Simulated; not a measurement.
`C[O][GeH2][C]#N` + H₂S → `N#[C][GeH2][SH]` + CH₃OH at 600 K and 1 bar (ligand exchange at a Ge–O bond).

Program: an electronic-structure code. Geometries: PBE0-D4/def2-TZVP. ΔE: electronic, gas phase. CBS: MP2 limit from def2 TZ/QZ plus the TZ coupled-cluster correction, frozen cores. This one scheme is used for every species. For Ge outer-core shells are correlated without core-valence functions, which leaves a few kJ/mol of doubt a bond. Scalar relativity is left out up to krypton. Each species was taken in one conformer, which may not be the lowest.

| species | CCSD(T)/CBS energy (Eh) | H − E (kJ/mol) | S (J/(mol·K)) |
| --- | --- | --- | --- |
| `C[O][GeH2][C]#N` | -2285.08390 | 234.2 | 449.2 |
| H₂S | -398.97279 | 60.8 | 230.9 |
| `N#[C][GeH2][SH]` | -2568.44773 | 139.1 | 407.8 |
| CH₃OH | -115.61712 | 163.6 | 277.3 |

H − E and S are ideal-gas, rigid-rotor, harmonic terms from PBE0-D4/def2-TZVP, for one conformer and one mirror image of each species. 1 Eh = 2625.50 kJ/mol, R = 8.31446 J/(mol·K).

By hand: ΔE, ΔH, ΔS and ΔG.

ΔE = (-2568.44773) + (-115.61712) − (-2285.08390) − (-398.97279) = -0.00816 Eh = -21.4 kJ/mol. Δ(H − E) = 139.1 + 163.6 − 234.2 − 60.8 = 7.7, so ΔH = -13.7 kJ/mol. ΔS = 407.8 + 277.3 − 449.2 − 230.9 = 5.0 J/(mol·K). ΔG = -13.7 − 600 × (5.0)/1000 = -16.7 kJ/mol.

By hand: the equilibrium constant, and the temperature at which ΔG would vanish if ΔH and ΔS stayed fixed.

log₁₀ K = −ΔG/(RT ln 10) = 1.5. ΔH and −TΔS have one sign here, so there is no such temperature.

The number of gas molecules stays the same, so ΔS is small and ΔH decides. A doubt of 5 kJ/mol in ΔE shifts log₁₀ K by 0.4 here. Other conformers and mirror images would add mixing entropy, several J/(mol·K) or more a flexible species. Modes under 60 cm⁻¹, often nearly free rotors, make the harmonic entropy too high. These are equilibria of isolated gas molecules and say nothing of rates. Largest T1 diagnostic: 0.013 (customary marks: 0.02 for closed shells, 0.045 for open ones).

ΔS is within the doubt of such terms, so its sign, and with it that verdict, could turn.

Wall-clock times of runs on species here (3 to 10 atoms): PBE0-D4/def2-TZVP relaxation (4 runs), 0.6 to 18 s each; PBE0-D4/def2-TZVP vibrational analysis (4 runs), 2.9 s to 2.3 min each. They ran on 2 to 4 threads of Intel Xeon 6975P-C (where recorded). Some hosts were shared, so the times are rough. The program was a development build.
